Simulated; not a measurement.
Molecular dynamics of Si20H8CO

Input:

```yaml
accuracy: low
crystal:
  lattice:
    - [7.67918, 0.0, 0.0]
    - [0.0, 7.67918, 0.0]
    - [0.0, 0.0, 19.2555]
  atoms:
    - { symbol: H, position: [0.409392, 0.0, 0.0519332] }
    - { symbol: H, position: [0.090608, 0.0, 0.0519332] }
    - { symbol: H, position: [0.909392, 0.0, 0.0519332] }
    - { symbol: H, position: [0.590608, 0.0, 0.0519332] }
    - { symbol: H, position: [0.409392, 0.5, 0.0519332] }
    - { symbol: H, position: [0.090608, 0.5, 0.0519332] }
    - { symbol: H, position: [0.909392, 0.5, 0.0519332] }
    - { symbol: H, position: [0.590608, 0.5, 0.0519332] }
    - { symbol: Si, position: [0.25, 0.0, 0.0968814] }
    - { symbol: Si, position: [0.75, 0.0, 0.0968814] }
    - { symbol: Si, position: [0.25, 0.5, 0.0968814] }
    - { symbol: Si, position: [0.75, 0.5, 0.0968814] }
    - { symbol: Si, position: [0.25001343, 0.24989732, 0.16368321] }
    - { symbol: Si, position: [0.7500587, 0.25070297, 0.16476231] }
    - { symbol: Si, position: [0.24985609, 0.75102358, 0.16954032] }
    - { symbol: Si, position: [0.7500339, 0.74855576, 0.16683626] }
    - { symbol: Si, position: [0.00129196, 0.24421678, 0.2292929] }
    - { symbol: Si, position: [0.49881473, 0.24413916, 0.22925062] }
    - { symbol: Si, position: [-0.00422347, 0.75244518, 0.23873925] }
    - { symbol: Si, position: [0.50410537, 0.75250217, 0.23865521] }
    - { symbol: Si, position: [-0.02085382, 0.00622902, 0.30589062] }
    - { symbol: Si, position: [0.52070066, 0.00618064, 0.3058852] }
    - { symbol: Si, position: [0.00362981, 0.49150964, 0.29997274] }
    - { symbol: Si, position: [0.49620936, 0.49150299, 0.29983133] }
    - { symbol: Si, position: [0.249912, 0.09810728, 0.32748382] }
    - { symbol: Si, position: [0.74993407, 0.06712167, 0.38490467] }
    - { symbol: Si, position: [0.25001208, 0.38791233, 0.34624099] }
    - { symbol: Si, position: [0.74992952, 0.36403011, 0.3485476] }
    - { symbol: C, position: [0.74913509, 0.47532489, 0.43377351] }
    - { symbol: O, position: [0.74771947, 0.54453718, 0.48685463] }
basis:
  ecutwfc: 420.0
kpoints:
  mp_grid: { grid: [1, 1, 1] }
hamiltonian:
  xc: pbe
  pseudopotentials: { kind: paw, paw: { folder: soft_1 } }
scf:
  occupations: { method: fermi_dirac, width: 0.02 }
  lower_state_search: "off"
md:
  timestep: 0.75
  n_steps: 150
  ensemble: nvt_langevin
  temperature: 900.0
  initial_velocities: maxwell_boltzmann
  seed: 418399
  friction: 0.01
  constraints: [{ sites: [0, 1, 2, 3, 4, 5, 6, 7, 8, 9, 10, 11] }]
```

Run as:

```bash
$ dft run input.yaml --threads 1 --pin off --max-ram 3072MiB --backend cpu --events-out ev --progress --plain --runs-dir out
```

It starts from a partly relaxed structure (largest force component 0.06 eV/Å).

Output, in part (step lines):

```
md step     0: t =     0.00 fs  T =   900.0 K  F+E_penalty+E_count = -13647.24263087 eV  E_kin = 2.094012 eV  (14 SCF iters)
md step     1: t =     0.75 fs  T =   880.8 K  F+E_penalty+E_count = -13647.23537216 eV  E_kin = 2.049276 eV  (8 SCF iters)
md step     2: t =     1.50 fs  T =   918.0 K  F+E_penalty+E_count = -13647.21540900 eV  E_kin = 2.135811 eV  (8 SCF iters)
md step     3: t =     2.25 fs  T =   908.8 K  F+E_penalty+E_count = -13647.18629660 eV  E_kin = 2.114523 eV  (8 SCF iters)
md step     4: t =     3.00 fs  T =   873.5 K  F+E_penalty+E_count = -13647.15127124 eV  E_kin = 2.032469 eV  (8 SCF iters)
md step     5: t =     3.75 fs  T =   897.2 K  F+E_penalty+E_count = -13647.11279942 eV  E_kin = 2.087541 eV  (5 SCF iters)
md step     6: t =     4.50 fs  T =   932.5 K  F+E_penalty+E_count = -13647.07323594 eV  E_kin = 2.169651 eV  (5 SCF iters)
md step     7: t =     5.25 fs  T =   891.9 K  F+E_penalty+E_count = -13647.03399075 eV  E_kin = 2.075126 eV  (5 SCF iters)
[... lines left out ...]
```

The steps, from the saved trajectory:

```tsv
time (fs)	T (K)	potential energy less start (eV)
0	900	0.000
3.75	897	0.130
7.5	876	0.367
11.25	643	0.734
15	566	0.960
18.75	543	1.126
22.5	509	1.187
26.25	480	1.241
30	543	1.225
33.75	598	1.222
37.5	681	1.320
41.25	600	1.479
45	581	1.643
48.75	559	1.806
52.5	383	1.827
56.25	428	1.760
60	506	1.607
63.75	590	1.433
67.5	642	1.368
71.25	673	1.299
75	686	1.337
78.75	652	1.434
82.5	635	1.618
86.25	719	1.718
90	789	1.723
93.75	913	1.638
97.5	920	1.637
101.25	859	1.685
105	824	1.700
108.75	897	1.718
112.5	915	1.709
```

The run went to its last step. The mean temperature of the second half is 19 % below the set value. A run of 0.11 ps of so small a system gives no equilibrium averages. Limits of this set-up: coarse k mesh, thin slab, slab without dipole correction, no dispersion correction for a molecule that may bind weakly, low accuracy level.

Mean squared displacements from the first frame to the last: H 0.00 Å², Si 0.09 Å², C 0.12 Å², O 0.29 Å².

Last frame:

```xyz
30
Lattice="7.6792 0.0000 0.0000 0.0000 7.6792 0.0000 0.0000 0.0000 19.2555" Properties=species:S:1:pos:R:3
H 3.144 0.000 1.000
H 0.696 0.000 1.000
H 6.983 0.000 1.000
H 4.535 0.000 1.000
H 3.144 3.840 1.000
H 0.696 3.840 1.000
H 6.983 3.840 1.000
H 4.535 3.840 1.000
Si 1.920 0.000 1.865
Si 5.759 0.000 1.865
Si 1.920 3.840 1.865
Si 5.759 3.840 1.865
Si 1.903 1.899 3.353
Si 5.764 1.902 3.102
Si 1.761 5.748 3.248
Si 5.675 5.703 3.179
Si -0.024 2.221 4.465
Si 3.871 2.119 4.583
Si -0.147 5.802 4.508
Si 3.755 5.886 4.554
Si -0.276 0.178 5.831
Si 3.779 0.141 5.791
Si 0.077 3.863 6.042
Si 3.618 3.961 6.090
Si 1.842 1.039 6.342
Si 5.664 0.867 7.366
Si 1.815 3.291 7.494
Si 5.697 3.156 6.632
C 5.939 3.656 8.647
O 6.080 3.989 9.744
```

Time of the run: 14 min on 1 thread of Arm Neoverse V2 (shared host), peak memory 0.81 GiB.
